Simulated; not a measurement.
Fm XXIII, configuration [Xe] 4f14 5d9 6s1 (not the ground configuration).

All-electron calculation, scalar-relativistic Kohn-Sham, PBE, spin-polarised, spherical densities, finite nucleus; open shells are filled with parallel spins first (spin-orbit coupling, left out, can overturn this in heavy ions); Fermi nuclear charge, rms radius 5.89 fm (estimated from 0.836 A^(1/3) + 0.57 fm). Program: a radial shooting solver on a logarithmic mesh with Libxc functionals.

Energy parts (Ry):
part                        energy
total                  -69053.5435
kinetic                 84445.4007
electron-nucleus      -174710.0059
Hartree                 22268.6964
exchange-correlation    -1057.6348

Orbitals (lengths in bohr, moments of r in powers of bohr; r(max) is where P^2 peaks):
orbital,occ.,eigenvalue (Ry),r(max),<r^4>,<r>
1s up,1,-10516.74,0.006920,1.239e-07,0.01200
1s down,1,-10516.72,0.006920,1.239e-07,0.01200
2s up,1,-2063.659,0.04225,0.00001624,0.05032
2s down,1,-2063.629,0.04225,0.00001624,0.05032
2p up,3,-1666.612,0.03708,0.00001625,0.04811
2p down,3,-1666.584,0.03708,0.00001625,0.04811
3s up,1,-563.4032,0.1203,0.0005701,0.1301
3s down,1,-563.3856,0.1203,0.0005701,0.1301
3p up,3,-455.2181,0.1253,0.0007295,0.1363
3p down,3,-455.1997,0.1253,0.0007294,0.1363
3d up,5,-373.1488,0.1029,0.0005704,0.1246
3d down,5,-373.1239,0.1029,0.0005704,0.1246
4s up,1,-178.0160,0.2666,0.01095,0.2788
4s down,1,-177.9843,0.2666,0.01095,0.2788
4p up,3,-142.6753,0.2889,0.01586,0.3038
4p down,3,-142.6446,0.2889,0.01585,0.3037
4d up,5,-111.3439,0.2911,0.01929,0.3133
4d down,5,-111.3083,0.2911,0.01927,0.3133
4f up,7,-79.79807,0.2483,0.01902,0.3018
4f down,7,-79.76178,0.2483,0.01898,0.3017
5s up,1,-68.69530,0.5375,0.1609,0.5542
5s down,1,-68.57989,0.5373,0.1603,0.5537
5p up,3,-56.80600,0.5970,0.2500,0.6171
5p down,3,-56.66930,0.5967,0.2489,0.6165
5d up,5,-45.29001,0.6520,0.3822,0.6809
5d down,4,-45.13358,0.6512,0.3803,0.6799
6s up,1,-34.93616,0.9982,1.613,0.9971
6s down,0,-34.74111,0.9987,1.615,0.9977

The highest occupied level is 6s up at -475.33 eV. Spin moment in Bohr magnetons: 2. The density falls to 0.001 e/bohr^3 at r = 1.83 bohr. The electron density at the nucleus is 1.368e+07 e/bohr^3 (large components only). Summed over all electrons, <r^2> = 12.80 bohr^2, which gives a Langevin (diamagnetic) susceptibility term of -10.1 x 10^-6 cm^3/mol.

The calculation behind this took 0.39 s (wall time) on one thread (processor not recorded).
